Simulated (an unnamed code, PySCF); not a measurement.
Species: KF, charge 0, multiplicity 1. 
Coordinates optimised at B3LYP-D3(BJ)/def2-TZVP (unnamed code):
```
K
F 1 2.2019
```

Wanted: vertical electron affinity (to the doublet state of charge -1; a negative value means that the extra electron is unbound and the number depends on the basis; each state is the SCF solution reached for its spin), in eV. Conventions: valence correlation only, UHF/UKS for unpaired electrons, spin-orbit terms neglected. The frozen core is the preceding noble-gas configuration, with the filled d and f shells of earlier blocks. The outer core of K, Ca and their heavier congeners is not correlated, a term that matters for these elements. Non-relativistic. Anions need diffuse functions: plain sets have none, and the def2-D sets add few, on some elements no p functions. CBS(X,Y): correlation extrapolated as X^-3; Hartree-Fock from the larger set. [CCSD(T)-MP2]/basis is that difference in the basis named.

```
level                                                          program  vertical electron affinity (eV)
-------------------------------------------------------------  -------  -------------------------------
HF/def2-SVPD                                                   unnamed                                …
B3LYP/def2-TZVPD                                               unnamed                                …
PBE0/def2-TZVPD                                                unnamed                                …
M06-2X/def2-TZVPD                                                PySCF                             0.18
wB97X-V/def2-TZVPD                                             unnamed                                …
wB97X/def2-TZVPD                                               unnamed                             0.20
B2PLYP/def2-TZVPD                                              unnamed                                …
MP2/def2-TZVPPD                                                unnamed                             0.19
MP2/def2-QZVPPD                                                unnamed                             0.18
MP2/CBS(def2-TZVPPD,def2-QZVPPD)                               unnamed                             0.18
RI-MP2/def2-TZVPPD                                             unnamed                             0.19
SCS-MP2/def2-TZVPPD                                            unnamed                             0.19
SCS-MP2/def2-QZVPPD                                            unnamed                             0.18
CCSD/def2-SVPD                                                 unnamed                             0.24
CCSD/def2-TZVPPD                                               unnamed                             0.20
CCSD/CBS(def2-TZVPPD,def2-QZVPPD)                              unnamed                             0.19
CCSD(T)/def2-SVPD                                              unnamed                             0.24
CCSD(T)/def2-QZVPPD                                            unnamed                             0.19
RI-MP2/CBS(def2-TZVPPD,def2-QZVPPD)+[CCSD(T)-MP2]/def2-SVPD    unnamed                             0.19
RI-MP2/CBS(def2-TZVPPD,def2-QZVPPD)+[CCSD(T)-MP2]/def2-QZVPPD  unnamed                             0.19
```

### Question
Complete the blanks.

### Answer

- HF/def2-SVPD, vertical electron affinity (eV): 0.22
- B3LYP/def2-TZVPD, vertical electron affinity (eV): 0.40
- PBE0/def2-TZVPD, vertical electron affinity (eV): 0.39
- wB97X-V/def2-TZVPD, vertical electron affinity (eV): 0.25
- B2PLYP/def2-TZVPD, vertical electron affinity (eV): 0.26
